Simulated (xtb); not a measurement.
Input for xtb:
```
$ xtb mol.xyz --gfn 2 --chrg 1 --opt vtight --json

# file mol.xyz
4

O      0.23614954    -0.13160679    -1.93090062
C      0.23301276    -0.15117430    -0.74439695
S      0.30322996    -0.13170865     0.83790644
H     -0.65220400     0.41369147     1.76217515
```

What is the computed HOMO-LUMO gap (GFN2-xTB (xtb))?

3.47 eV

Give the total energy at the end of the optimisation at the level GFN2-xTB.

-9.427140 Ha
